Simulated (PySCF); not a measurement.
PySCF was given this input:
```python
from pyscf import gto, scf, dft

mol = gto.Mole()
mol.atom = '''
    Cl   -0.52382962   -1.71635521   -0.35222265
    Ge    0.50980526    0.01171883    0.42282189
    Cl   -0.54790634    1.69400340   -0.41771353
    H     1.90574293    0.00497817   -0.44138541
'''
mol.basis = 'sto-3g'
mol.spin = 1
mol.verbose = 4
mol.build()

mf = dft.UKS(mol)
mf.xc = 'pbe0'
mf.kernel()
```

**Question.** Give the dipole moment at the level PBE0/STO-3G (PySCF).

**Answer.** 2.83 D

**Question.** Give the Mulliken (on the basis functions themselves) charges in atom order at the level PBE0/STO-3G.

**Answer.** Cl1 -0.28, Ge2 0.60, Cl3 -0.28, H4 -0.03

**Question.** Predict the nuclear repulsion energy from PBE0/STO-3G.

**Answer.** 328.0302 Eh

**Question.** What HOMO energy does PBE0/STO-3G give?

**Answer.** -5.45 eV

**Question.** Give the number of basis functions at the level PBE0/STO-3G.

**Answer.** 37

**Question.** What is the computed total energy (PBE0/STO-3G)?

**Answer.** -2963.5867 Eh

These values belong to the state on which the SCF converged, which isn't shown to be the lowest.
